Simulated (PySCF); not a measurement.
NICS in isomers of C8H7P.

NICS = −σ at a ghost point: NICS(0) at the centroid of the ring atoms, NICS(1) 1 Å to either side along the normal of their mean plane, zz for the tensor component along that normal. Level: GIAO PBE0/pcSseg-1 (PySCF, non-relativistic, gas phase) on the GFN2-xTB geometries, one conformer each. Atom numbers follow the mapped SMILES.

Question: Order these rings by mean NICS(1)zz, lowest (most negative) first (ppm).
A. ring C2–C3–C4–C5–C8–C9 in `[CH3:1][c:2]1[cH:3][cH:4][c:5]([C:6]#[P:7])[cH:8][cH:9]1`
B. ring C4–C5–C6–C7–C8–C9 in `[P:1]#[C:2][CH2:3][c:4]1[cH:5][cH:6][cH:7][cH:8][cH:9]1`
C. ring C1–C2–P9 in `[CH:1]1=[C:2]([c:3]2[cH:4][cH:5][cH:6][cH:7][cH:8]2)[PH:9]1`
D. ring C4–P5–C6–C7–C8 in `[cH:1]1[cH:2][cH:3][c:4]2[pH:5][cH:6][cH:7][c:8]2[cH:9]1`

Answer: B (-28.6), A (-25.7), C (-14.9), D (-7.2).

| SMILES | ring | NICS(0) | NICS(1) | NICS(1)zz | HOMA | rms pucker (Å) | ring atoms with four or more neighbours |
| --- | --- | --- | --- | --- | --- | --- | --- |
| P#CCc1ccccc1 | 6-membered carbocycle; formal bonds all aromatic | -8.6 | -11.2 | -28.6 | 1.00 | 0.00 | 0 |
| Cc1ccc(C#P)cc1 | 6-membered carbocycle; formal bonds all aromatic | -8.7 | -10.9 | -25.7 | 0.98 | 0.00 | 0 |
| C1=C(c2ccccc2)P1 | 3-membered ring with P; formal bonds 1 double, 2 single | -26.3 | -7.2 | -14.9 | -1.06 | 0.00 | 0 |
| c1ccc2[pH]ccc2c1 | 5-membered ring with P; bonds drawn aromatic by RDKit's count | -2.1 | -4.7 | -7.2 | 0.04 | 0.03 | 0 |

NICS(0) gives another order. The isotropic NICS(1) gives the same order. Over the 4 rings with a HOMA value its correlation coefficient with NICS(1)zz is -0.69. HOMA uses Krygowski's 1993 parameters. NICS(1) and NICS(1)zz are means over the two faces.

Time and hardware: 4 timed runs behind this (PBE0/pcSseg-1 NMR shielding; inputs of 16 atoms) needed 27 to 82 s of wall time each, on one thread of Arm Neoverse V2 or Intel Xeon Platinum 8488C (where recorded). Some machines were shared with other jobs, which can slow a run.
